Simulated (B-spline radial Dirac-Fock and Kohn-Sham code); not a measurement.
Method: Dirac-Hartree-Slater photoionisation with all multipoles and Dirac-Fock thresholds. Computed with an atomic code on a B-spline grid. Kinetic energies are from the vacuum level. Open shells are spread statistically over j, without multiplet splitting. Without correlation, outer binding energies are uncertain by a few eV, most for open f shells.

Q: A free atom or ion in its tabulated ground configuration is ionised with 1460 eV photons and gives these photoelectron lines. Identify it and assign the lines.

```
kinetic energy (eV)  relative cross section
             1157.9                   100.0
             1222.8                    39.8
             1224.0                    77.8
             1389.2                    13.1
```

A: S⁴⁺, [Ne] 3s2. Binding energies are hν less the kinetic energy: 2s 302.1 eV, 2p1/2 237.2 eV, 2p3/2 236.0 eV, 3s 70.80 eV.

Q: A free atom or ion in its tabulated ground configuration is ionised with 3950 eV photons and gives these photoelectron lines. Identify it and assign the lines.

| kinetic energy (eV) | relative cross section |
| --- | --- |
| 1718.4 | 15.1 |
| 1926.5 | 17.1 |
| 2348.3 | 57.8 |
| 2673.2 | 72.2 |
| 2747.2 | 100.0 |
| 3176.7 | 54.2 |
| 3196.8 | 66.8 |
| 3330.2 | 5.0 |
| 3419.2 | 5.5 |
| 3529.6 | 15.8 |
| 3662.5 | 15.9 |
| 3679.3 | 21.6 |
| 3773.1 | 1.3 |
| 3805.7 | 1.3 |
| 3827.6 | 5.1 |
| 3829.5 | 3.3 |
| 3830.5 | 6.3 |

A: No⁷⁺, [Rn] 5f9. Binding energies are hν less the kinetic energy: 4s 2231.6 eV, 4p1/2 2023.5 eV, 4p3/2 1601.7 eV, 4d3/2 1276.8 eV, 4d5/2 1202.8 eV, 4f5/2 773.3 eV, 4f7/2 753.2 eV, 5s 619.8 eV, 5p1/2 530.8 eV, 5p3/2 420.4 eV, 5d3/2 287.5 eV, 5d5/2 270.7 eV, 6s 176.9 eV, 6p1/2 144.3 eV, 5f5/2 122.4 eV, 6p3/2 120.5 eV, 5f7/2 119.5 eV.

Q: A free atom or ion in its tabulated ground configuration is ionised with 6540 eV photons and gives these photoelectron lines. Identify it and assign the lines.

```
kinetic energy (eV)  relative cross section
              474.9                   100.0
             5763.6                     6.9
             5878.2                     1.7
             5886.6                     3.1
             6389.8                     1.0
             6425.2                    0.22
             6426.3                    0.42
             6472.8                  0.0016
             6472.9                  0.0024
```

A: Cr⁴⁺, [Ar] 3d2. Binding energies are hν less the kinetic energy: 1s 6065.1 eV, 2s 776.4 eV, 2p1/2 661.8 eV, 2p3/2 653.4 eV, 3s 150.2 eV, 3p1/2 114.8 eV, 3p3/2 113.7 eV, 3d3/2 67.17 eV, 3d5/2 67.06 eV.

Timing: 3 timed runs behind this took 2.4 to 5.3 s of wall time each, on one thread of Arm Neoverse N1 or Arm Neoverse V1. The hosts were shared with other jobs, which can slow a run.
